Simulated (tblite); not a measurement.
Record of a relaxation.

Species: C6H13NOSi.
Numbering: `[CH2:1]=[N:2][C:3](=[O:4])[C@@H:5]([SiH3:6])[CH:7]([CH3:8])[CH3:9]` (hydrogens: H10, H11 on C1; H12 on C5; H13, H14, H15 on Si6; H16 on C7; H17, H18, H19 on C8; H20, H21, H22 on C9)

Computed with GFN2-xTB (tblite), gas phase: L-BFGS steps from a force-field or distance-geometry start until the largest atomic force falls under 0.01 eV/Å. 6 of its 159 geometries are shown.

Step 0: E = -765.2177 eV, largest atomic force 5.114 eV/Å
```
atom  x, y, z in Å  |  force x, y, z in eV/Å
C1      3.417   -0.257   -0.399   -2.361  -1.659  -0.818
N2      2.461   -1.055   -0.765    0.972   2.128   1.403
C3      1.145   -0.587   -0.934   -0.628   1.036  -4.968
O4      0.778   -0.284   -2.126    1.596  -0.940   3.393
C5      0.159   -0.410    0.144    1.155  -1.131   0.833
Si6     0.856    0.903    1.296    0.012   0.959   0.916
C7     -1.176    0.109   -0.294   -0.417   1.034   0.210
C8     -1.916   -0.733   -1.268   -2.543  -0.838  -0.901
C9     -2.038    0.343    0.951   -0.732   0.148   0.094
H10     3.249    0.801   -0.215    0.116  -0.015  -0.042
H11     4.413   -0.634   -0.266    0.085  -0.243  -0.132
H12     0.106   -1.371    0.694   -0.232   0.302  -0.162
H13     1.882    0.332    2.165    0.097   0.037  -0.033
H14     1.324    2.037    0.483   -0.002  -0.089   0.162
H15    -0.306    1.360    2.116    1.063   0.111  -0.045
H16    -1.044    1.109   -0.737    0.349  -0.298  -0.225
H17    -1.323   -1.301   -1.980    0.100   0.137   0.221
H18    -2.613   -0.080   -1.865    0.698  -0.557   0.381
H19    -2.630   -1.429   -0.727    1.005   0.333  -0.577
H20    -3.053   -0.063    0.822    0.289   0.239  -0.015
H21    -2.132    1.441    1.135   -0.028  -1.096   0.240
H22    -1.569   -0.212    1.771   -0.596   0.402   0.066
```

Step 32: E = -766.3769 eV, largest atomic force 0.296 eV/Å
```
atom  x, y, z in Å  |  force x, y, z in eV/Å
C1      3.394   -0.432   -0.475   -0.045   0.000  -0.044
N2      2.244   -0.917   -0.569    0.212   0.024  -0.112
C3      1.085   -0.272   -0.968    0.090   0.053  -0.029
O4      0.902    0.101   -2.102   -0.003   0.009   0.009
C5      0.111   -0.178    0.170   -0.065  -0.022  -0.101
Si6     0.950    1.040    1.387   -0.191  -0.016   0.085
C7     -1.304    0.187   -0.297   -0.147  -0.044  -0.108
C8     -1.852   -0.906   -1.223   -0.013  -0.100  -0.004
C9     -2.265    0.358    0.882    0.032  -0.031   0.025
H10     3.643    0.618   -0.670   -0.073  -0.167   0.051
H11     4.206   -1.081   -0.164   -0.061   0.018  -0.057
H12     0.090   -1.165    0.639   -0.031   0.009   0.085
H13     2.045    0.300    2.001    0.164   0.007   0.102
H14     1.457    2.207    0.670   -0.015   0.056  -0.012
H15     0.012    1.422    2.430   -0.051   0.085   0.065
H16    -1.255    1.112   -0.874    0.049   0.097  -0.020
H17    -1.130   -1.129   -2.007   -0.116   0.021  -0.002
H18    -2.787   -0.585   -1.697    0.236  -0.079   0.160
H19    -2.041   -1.823   -0.656    0.005   0.136  -0.090
H20    -3.293    0.232    0.530    0.182   0.019   0.164
H21    -2.190    1.334    1.364    0.071  -0.108  -0.154
H22    -2.035   -0.405    1.627   -0.231   0.035  -0.014
```

Step 63: E = -766.4731 eV, largest atomic force 0.084 eV/Å
```
atom  x, y, z in Å  |  force x, y, z in eV/Å
C1      3.399   -0.623   -0.576   -0.012  -0.010  -0.009
N2      2.203   -0.948   -0.731    0.052   0.056  -0.034
C3      1.101   -0.147   -0.935   -0.033  -0.032   0.016
O4      0.915    0.418   -1.990    0.038   0.020   0.025
C5      0.134   -0.141    0.217   -0.040   0.037   0.033
Si6     0.859    1.139    1.450   -0.026   0.002  -0.007
C7     -1.286    0.159   -0.290   -0.007  -0.009   0.013
C8     -1.756   -0.997   -1.174   -0.018  -0.001  -0.005
C9     -2.294    0.391    0.834    0.020   0.021  -0.051
H10     3.754    0.405   -0.479   -0.057  -0.012  -0.001
H11     4.150   -1.402   -0.524   -0.033  -0.050   0.036
H12     0.155   -1.123    0.701    0.010   0.042  -0.044
H13     2.101    0.561    1.972    0.037   0.018   0.013
H14     1.141    2.383    0.742   -0.005   0.051  -0.004
H15    -0.051    1.379    2.566    0.033  -0.030   0.012
H16    -1.237    1.064   -0.907    0.011  -0.059   0.028
H17    -1.122   -1.085   -2.050    0.033  -0.027  -0.019
H18    -2.776   -0.829   -1.512   -0.040   0.023  -0.017
H19    -1.729   -1.939   -0.628    0.000   0.014   0.023
H20    -3.284    0.513    0.398   -0.005  -0.050   0.059
H21    -2.070    1.296    1.395    0.024  -0.045  -0.015
H22    -2.317   -0.454    1.522    0.015   0.040  -0.054
```

Step 95: E = -766.5381 eV, largest atomic force 0.042 eV/Å
```
atom  x, y, z in Å  |  force x, y, z in eV/Å
C1      3.270   -0.931   -0.554   -0.011  -0.031   0.006
N2      2.096   -0.883   -0.971   -0.026   0.029   0.016
C3      1.147    0.100   -0.966   -0.019  -0.001  -0.013
O4      1.043    0.928   -1.843    0.004  -0.037   0.020
C5      0.183   -0.032    0.186   -0.002   0.010  -0.006
Si6     0.777    1.312    1.420   -0.016   0.008   0.005
C7     -1.256    0.146   -0.316    0.006   0.021  -0.007
C8     -1.671   -1.067   -1.150    0.006   0.010   0.006
C9     -2.249    0.367    0.820    0.007   0.006  -0.001
H10     3.787   -0.102   -0.071    0.001   0.011   0.000
H11     3.818   -1.858   -0.663    0.022  -0.023  -0.022
H12     0.300   -1.019    0.644   -0.010   0.008  -0.009
H13     2.232    1.180    1.556    0.000   0.028   0.012
H14     0.431    2.639    0.920    0.011  -0.030   0.000
H15     0.180    1.050    2.730   -0.003  -0.005  -0.004
H16    -1.262    1.025   -0.967   -0.006   0.025   0.000
H17    -0.950   -1.245   -1.946   -0.009   0.001   0.001
H18    -2.646   -0.901   -1.603    0.010   0.000   0.011
H19    -1.730   -1.959   -0.529    0.023   0.001   0.005
H20    -3.255    0.469    0.416    0.000  -0.036   0.004
H21    -2.016    1.274    1.373   -0.001   0.007  -0.001
H22    -2.239   -0.472    1.513    0.012  -0.001  -0.025
```

Step 126: E = -766.5452 eV, largest atomic force 0.022 eV/Å
```
atom  x, y, z in Å  |  force x, y, z in eV/Å
C1      3.235   -1.023   -0.575   -0.006  -0.003   0.000
N2      2.063   -0.897   -0.979    0.005   0.005  -0.004
C3      1.157    0.121   -0.954   -0.004   0.005  -0.007
O4      1.075    0.958   -1.825    0.009   0.005   0.003
C5      0.192    0.009    0.198    0.002   0.000  -0.001
Si6     0.749    1.366    1.432    0.011   0.007   0.004
C7     -1.245    0.166   -0.316    0.001  -0.006  -0.005
C8     -1.625   -1.052   -1.158   -0.001  -0.009  -0.006
C9     -2.245    0.349    0.819   -0.009  -0.006  -0.001
H10     3.801   -0.236   -0.074   -0.006  -0.003   0.000
H11     3.732   -1.974   -0.720    0.012  -0.010   0.002
H12     0.309   -0.973    0.666   -0.011  -0.002   0.004
H13     2.212    1.323    1.537   -0.007  -0.001   0.004
H14     0.323    2.680    0.967    0.000  -0.003  -0.016
H15     0.189    1.045    2.745    0.001   0.007  -0.003
H16    -1.269    1.052   -0.959    0.002  -0.002  -0.002
H17    -0.929   -1.178   -1.984   -0.003   0.003   0.008
H18    -2.626   -0.935   -1.567    0.012   0.001  -0.002
H19    -1.608   -1.957   -0.551    0.004   0.018  -0.006
H20    -3.256    0.365    0.420   -0.016   0.010   0.011
H21    -2.071    1.283    1.349   -0.004  -0.011   0.009
H22    -2.172   -0.473    1.529    0.007  -0.006   0.011
```

Step 158: E = -766.5491 eV, largest atomic force 0.009 eV/Å
```
atom  x, y, z in Å  |  force x, y, z in eV/Å
C1      3.174   -1.125   -0.583   -0.006   0.003   0.002
N2      2.022   -0.902   -1.003    0.001  -0.005   0.000
C3      1.169    0.158   -0.932   -0.003  -0.001  -0.003
O4      1.127    1.037   -1.763   -0.002  -0.004  -0.003
C5      0.202    0.048    0.219    0.001   0.001   0.000
Si6     0.736    1.460    1.401    0.003   0.000   0.000
C7     -1.239    0.172   -0.296    0.000   0.001   0.001
C8     -1.576   -1.025   -1.185    0.003   0.000  -0.002
C9     -2.240    0.269    0.850   -0.002   0.001   0.002
H10     3.776   -0.404   -0.030   -0.003   0.001   0.001
H11     3.614   -2.098   -0.770   -0.004   0.003  -0.002
H12     0.329   -0.922    0.708    0.000   0.004   0.004
H13     2.197    1.427    1.526   -0.002   0.000   0.000
H14     0.301    2.741    0.857    0.001   0.001   0.002
H15     0.161    1.204    2.722    0.001  -0.003   0.000
H16    -1.298    1.081   -0.903    0.000  -0.001  -0.001
H17    -0.882   -1.088   -2.020    0.007   0.000  -0.006
H18    -2.584   -0.930   -1.583    0.001   0.000  -0.005
H19    -1.517   -1.952   -0.617    0.003  -0.001   0.006
H20    -3.255    0.265    0.459   -0.001  -0.001   0.001
H21    -2.098    1.184    1.420    0.005   0.002   0.003
H22    -2.130   -0.580    1.523   -0.003  -0.001   0.001
```

Task: Summarise the path.

Result: The energy falls by 128.46 kJ/mol from step 0 to step 158; nine tenths of that is first reached at step 38. It falls at every step. The largest force goes from 5.114 to 0.009 eV/Å. Among the bonds C3=O4 changes most, from 1.284 to 1.211 Å; the atoms move by 0.883 Å rms after alignment.

Task: Follow the three bonds and two angles with the largest change from start to end.

Result: 
| step | E above end (kJ/mol) | largest force (eV/Å) | C3=O4 (Å) | C1=N2 (Å) | N2–C3 (Å) | C1–N2–C3 (°) | N2–C3–C5 (°) |
| --- | --- | --- | --- | --- | --- | --- | --- |
| 0 | 128.46 | 5.114 | 1.284 | 1.298 | 1.406 | 121.2 | 125.4 |
| 7 | 51.99 | 0.407 | 1.211 | 1.249 | 1.387 | 125.5 | 114.4 |
| 14 | 35.57 | 0.310 | 1.207 | 1.249 | 1.377 | 128.3 | 112.6 |
| 21 | 26.02 | 0.288 | 1.208 | 1.250 | 1.378 | 130.9 | 112.2 |
| 27 | 20.55 | 0.210 | 1.209 | 1.248 | 1.374 | 130.7 | 111.5 |
| 34 | 15.23 | 0.155 | 1.208 | 1.249 | 1.387 | 126.4 | 111.4 |
| 41 | 11.83 | 0.143 | 1.208 | 1.250 | 1.387 | 126.0 | 111.3 |
| 48 | 9.88 | 0.088 | 1.208 | 1.249 | 1.383 | 126.7 | 112.1 |
| 55 | 8.72 | 0.114 | 1.210 | 1.249 | 1.379 | 127.7 | 112.9 |
| 62 | 7.49 | 0.092 | 1.211 | 1.249 | 1.377 | 129.2 | 113.8 |
| 69 | 6.52 | 0.117 | 1.211 | 1.247 | 1.373 | 130.8 | 114.5 |
| 76 | 4.36 | 0.135 | 1.212 | 1.248 | 1.374 | 130.6 | 114.0 |
| 82 | 2.76 | 0.125 | 1.212 | 1.249 | 1.372 | 130.0 | 113.6 |
| 89 | 1.55 | 0.077 | 1.210 | 1.247 | 1.368 | 131.3 | 112.7 |
| 96 | 1.03 | 0.049 | 1.211 | 1.247 | 1.366 | 132.9 | 112.6 |
| 103 | 0.78 | 0.056 | 1.210 | 1.246 | 1.364 | 133.7 | 112.6 |
| 110 | 0.64 | 0.032 | 1.211 | 1.246 | 1.363 | 134.2 | 112.7 |
| 117 | 0.48 | 0.026 | 1.211 | 1.247 | 1.364 | 134.1 | 112.7 |
| 124 | 0.40 | 0.025 | 1.211 | 1.246 | 1.363 | 134.0 | 112.5 |
| 131 | 0.32 | 0.030 | 1.211 | 1.247 | 1.364 | 133.8 | 112.6 |
| 137 | 0.26 | 0.023 | 1.211 | 1.247 | 1.364 | 133.5 | 112.7 |
| 144 | 0.17 | 0.036 | 1.211 | 1.247 | 1.364 | 133.3 | 112.7 |
| 151 | 0.02 | 0.029 | 1.211 | 1.246 | 1.361 | 134.4 | 112.6 |
| 158 | 0.00 | 0.009 | 1.211 | 1.246 | 1.361 | 134.5 | 112.7 |

The cost below is that of the whole relaxation. Hardware: Arm Neoverse V1, one thread, on a shared host. Cost: 1.4 s of wall time.
